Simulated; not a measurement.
Cost and result up the ladder for W(NMe)2F2 (C2H6F2N2W) (13 atoms). Total charge 0; singlet. Geometry: PBE0-D4/def2-SVP.

```xyz
13

W     0.124   -1.378    0.612
N    -0.668   -0.005    1.331
C    -1.165    1.312    1.501
H    -2.264    1.301    1.599
H    -0.751    1.766    2.418
H    -0.905    1.966    0.649
N     0.747   -0.884   -0.937
C     1.052   -0.065   -2.054
H     2.143   -0.026   -2.217
H     0.591   -0.473   -2.970
H     0.689    0.969   -1.921
F    -1.200   -2.682    0.291
F     1.606   -1.800    1.699
```

The program on 4 threads of Arm Neoverse V1 on a shared host. Times are rough, and most runs start from the orbitals of an earlier one. CAM-B3LYP-D4/def2-TZVP serves as the yardstick here, not as an exact answer. Differences are given only for rows in sets of like size (and for xTB, whose basis is part of the method), since another set adds its own error. Binding counts from free atoms at the same level (W quintet, N quartet, C triplet, H doublet, F doublet; other spins of the atoms weren't run), without zero-point energy or a counterpoise term.

In the def2 sets W takes a core potential; there is no spin–orbit coupling. Correlated methods freeze 6 core orbitals; core or outer-core shells of W are correlated, in sets that lack core-valence functions. The rows differ in basis, and correlated rows in double-zeta sets carry the largest basis error.

Correlated methods converge slowly with the basis, most of all in double-zeta sets.

```tsv
level	functions	wall time
BLYP-D4/def2-TZVP	262	3.5 s
BHLYP-D4/def2-TZVP	262	5.5 s
MP2/def2-TZVP	262	5.5 s
CAM-B3LYP-D4/def2-TZVP	262	6.5 s
BLYP-D4/def2-TZVPD	325	6.5 s
CCSD(T)/def2-SVP	146	68 s
```

Question: Estimate what each level gives for the binding energy per atom (eV).

Answer: 
```
                 level  binding energy per atom (eV)  difference from CAM-B3LYP-D4/def2-TZVP (eV)                         remarks
     BLYP-D4/def2-TZVP                          4.40                                         0.08                               –
    BHLYP-D4/def2-TZVP                          4.07                                        -0.25                               –
         MP2/def2-TZVP                          4.35                                         0.03  test for broken spin undecided
CAM-B3LYP-D4/def2-TZVP                          4.32                                         0.00                               –
    BLYP-D4/def2-TZVPD                          4.40                                         0.08                               –
      CCSD(T)/def2-SVP                          4.07                                            –  test for broken spin undecided
```
